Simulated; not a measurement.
Cost and result for the atomization energy of CH5ClFNSi2 (11 atoms, 11 bonds).

```xyz
11

N     0.444    1.555   -1.102
Si    0.185    0.594    0.268
C    -0.911   -0.874   -0.015
Cl   -1.105   -1.248   -1.749
Si    0.448   -2.031    0.780
F     0.068   -1.677    2.330
H     0.269    1.164   -2.015
H     1.123    2.297   -1.122
H    -0.077    1.378    1.493
H    -1.880   -0.880    0.479
H     1.436   -0.278    0.654
```

The species carries charge 0 and has multiplicity 1. The bonds changed during the relaxation, so this is another structure than the one it started from. The structure was optimised at the PBE0-D4/def2-TZVP level. It is one conformer, not always the lowest. Program: an electronic-structure code. All runs use 4 threads of an INTEL XEON PLATINUM 8581C on a shared host. Times are those of one run each, without the atoms' runs, and a repeat can differ threefold. Electronic energies, without spin–orbit coupling; frozen cores. CCSD(T)/CBS adds CCSD(T) − MP2 in def2-TZVPP to the MP2 limit, and its time is that of the two runs behind it. T1 = 0.013. B3LYP takes the VWN-RPA correlation (the form of Gaussian; ORCA's B3LYP/G).

CCSD(T)/CBS is a level of theory with its own doubt, some kJ/mol a heavy atom from the limit and from the frozen cores, so smaller differences don't rank the functionals.

| level | functions | wall time | atomization (kcal/mol) | difference from CCSD(T)/CBS | per bond |
| --- | --- | --- | --- | --- | --- |
| PBE-D4/def2-TZVPP (with forces) | 289 | 2.1 s | 926.1 | 17.4 | 1.6 |
| PBE0-D4/def2-TZVPP | 289 | 2.8 s | 906.4 | -2.3 | -0.2 |
| r2SCAN-D4/def2-TZVPP (with forces) | 289 | 3.5 s | 907.6 | -1.1 | -0.1 |
| B3LYP-D4/def2-TZVPP (with forces) | 289 | 4.4 s | 905.7 | -3.0 | -0.3 |
| B2PLYP/def2-TZVPP | 289 | 5 s | 893.1 | -15.6 | -1.4 |
| ωB97X-V/def2-TZVPP | 289 | 6.5 s | 913.2 | 4.5 | 0.4 |
| ωB97M-V/def2-TZVPP (with forces) | 289 | 9 s | 915.0 | 6.3 | 0.6 |
| MP2/def2-QZVPP | 531 | 21 s | 915.1 | 6.4 | 0.6 |
| CCSD(T)/def2-TZVPP | 289 | 2.4 min | 877.2 | -31.5 | -2.9 |
| CCSD(T)/CBS(def2) | – | 2.7 min | 908.7 | 0.0 | 0.0 |

The D4 term adds +13.2 kcal/mol with B3LYP and +6.9 kcal/mol with PBE0; it sums over pairs of atoms, weighted by their polarisabilities, and B3LYP, whose exchange is more repulsive, gets the larger term. From PBE to PBE0 (25 % exact exchange), in def2-TZVPP and without D4, the atomization energy moves by −18.6 kcal/mol: exact exchange takes away binding that semilocal exchange gives to molecules. In def2-TZVPP, CCSD(T) changes the Hartree–Fock value by +245.4 kcal/mol (the triples alone add +16.6 kcal/mol) and MP2 changes it by +264.3 kcal/mol; breaking electron pairs costs correlation energy, which Hartree–Fock lacks.

Hardware used for the timed runs behind this: 2 to 4 threads of Intel Xeon Platinum 8581C (where recorded). Some machines were shared, and the program was a development build.
